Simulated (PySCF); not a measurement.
Vibration and rotation of AcCl

RHF-CCSD(T) constants of AcCl, singlet, about 0.1 electrons in the 5f shell (Mulliken) (PySCF, spin-free X2C with a Gaussian nucleus, basis sets Ac ANO-RCC-VDZP, Cl ANO-RCC-VDZP; masses 227.0277 and 34.9689 u):

| Item | Value |
| --- | --- |
| ωe | 302.4 cm⁻¹ |
| ωexe | 0.758 cm⁻¹ |
| Be | 0.078699 cm⁻¹ |
| αe | 0.000275 cm⁻¹ |
| De to Ac (6d1 7s2) + Cl | 5.20 eV |

Question: What force constant and bond length do these constants imply?

Answer: Reduced mass μred = 30.302 u; k = 5.8918×10⁻⁷·μred·ωe² (u, cm⁻¹, mdyn/Å) = 1.63 mdyn/Å; Re = √(16.8576/(μred·Be)) (u, cm⁻¹, Å) = 2.659 Å.

Question: Estimate the centrifugal constant D from the Kratzer relation and find the Dunham coefficient a1.

Answer: D = 4Be³/ωe² = 2.13e-08 cm⁻¹; a1 = −1 − αeωe/(6Be²) = -3.24.

Correlated steps freeze 39 core orbitals. Correlated levels converge slowly with the basis: in double zeta they bind strong bonds too weakly, by up to about 1 eV, and carry superposition errors of some tenths. These are scalar-relativistic numbers at best; spin–orbit coupling would shift them, the dissociation energy most. Where the molecule has an RHF reference, its open-shell atoms are computed with UHF.
